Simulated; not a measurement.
Isoelectronic series with 18 electrons, all held in the configuration [Ar], which need not be the ground one along the series. All-electron calculation, scalar-relativistic Kohn-Sham, LDA (Slater exchange, Perdew-Wang correlation), spin-polarised, spherical densities, finite nucleus; Fermi nuclear charge, rms radius of each element as measured or else 0.836 A^(1/3) + 0.57 fm. Program: a radial shooting solver on a logarithmic mesh with Libxc functionals. Total energies (hartree) and orbital eigenvalues (Ry) (* marks an orbital that is empty in some or all of the ions):

| ion | E (hartree) | 4s* | 3d* | 3p | 3s |
|---|---|---|---|---|---|
| Lu53+ | -11778.7948 | -214.0719 | -355.5009 | -382.3240 | -410.1142 |
| Ta55+ | -12535.2785 | -230.3054 | -381.4707 | -410.1595 | -440.7591 |
| Re57+ | -13320.3049 | -247.2286 | -408.3701 | -439.0504 | -472.7439 |
| Au61+ | -14978.9781 | -283.2122 | -464.9696 | -500.0442 | -540.8971 |
| Tl63+ | -15854.2455 | -302.3097 | -494.6761 | -532.1716 | -577.1555 |
| Bi65+ | -16761.3065 | -322.1715 | -525.3251 | -565.4031 | -614.9346 |
| At67+ | -17701.2022 | -342.8209 | -556.9197 | -599.7522 | -654.2917 |
| Fr69+ | -18674.5757 | -364.2770 | -589.4642 | -635.2332 | -695.2725 |
| Ac71+ | -19683.3812 | -386.5771 | -622.9613 | -671.8599 | -737.9707 |

Estimate the row of Ir59+.

Answer. E (hartree) -14134.6084; 4s* -264.8582; 3d* -436.2020; 3p -469.0079; 3s -506.1087.

Time and hardware: 10 timed runs behind this needed 0.12 to 0.15 s of wall time each (median 0.13 s), on one thread (processor not recorded).
